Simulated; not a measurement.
`[SiH3][CH]([SiH3])[GaH2]` + H₂ → `[SiH3][CH2][GaH2]` + SiH₄  (hydrogenolysis of a C–Si bond)

Calculated with an electronic-structure code (gas phase, PBE0-D4/def2-TZVP geometries, no zero-point term in ΔE). CBS: MP2 limit from def2 TZ/QZ plus the TZ coupled-cluster correction, frozen cores. This one scheme is used for every species. DFT in def2-TZVPP. B3LYP here is the variant with VWN-RPA as its local correlation; programs differ in this. HSE06 is defined as in plane-wave codes. For Ga outer-core shells are correlated without core-valence functions, which leaves a few kJ/mol of doubt a bond. Scalar relativity is left out up to krypton.

```json
{"level": "B3LYP", "ΔE (kJ/mol)": "-26.2"}
{"level": "HSE06", "ΔE (kJ/mol)": "-14.1"}
{"level": "BHLYP", "ΔE (kJ/mol)": "-27.1"}
{"level": "CCSD(T)/def2-TZVPP", "ΔE (kJ/mol)": "-6.5"}
```

Problem. What does CCSD(T)/CBS give? (Estimate.)

Solution. The program gave: -1.8 kJ/mol. The listed levels differ from it by -24.4, -12.3, -25.3, -4.7 kJ/mol.

Largest T1 diagnostic among the species: 0.013.

The D4 term adds +17.5 kJ/mol with B3LYP and +9.6 kJ/mol with PBE0; it sums over pairs of atoms, weighted by their polarisabilities, and B3LYP, whose exchange is more repulsive, gets the larger term. At CCSD(T), def2-SVP lies −16.6 kJ/mol from the extrapolated value and def2-TZVPP −4.7 kJ/mol. Leaving LDA and LC-ωPBE aside and taking each functional with its dispersion term where it has one, the values, not all of them listed here, spread over 18.1 kJ/mol, from B2PLYP to revPBE-D4. LDA lies +9.2 kJ/mol from PBE without D4.

CCSD(T)/CBS has its own doubt, a few kJ/mol and more with outer-core shells, so smaller differences from it don't rank the levels.

Wall-clock times of runs on species here (2 to 13 atoms): revPBE-D4/def2-TZVPP single point (4 runs), 0.1 to 3.3 s each; PBE0-D4/def2-TZVPP single point (4 runs), 0.05 to 5.5 s each; PBE0-D4/def2-TZVP relaxation (4 runs), 0.15 s to 2.4 min each; PBE0-D4/def2-TZVP vibrational analysis (4 runs), 0.15 s to 3.9 min each. They ran on 2 to 4 threads of Arm Neoverse V1 or Arm Neoverse V2 (where recorded). Some hosts were shared, so the times are rough. The program was a development build.
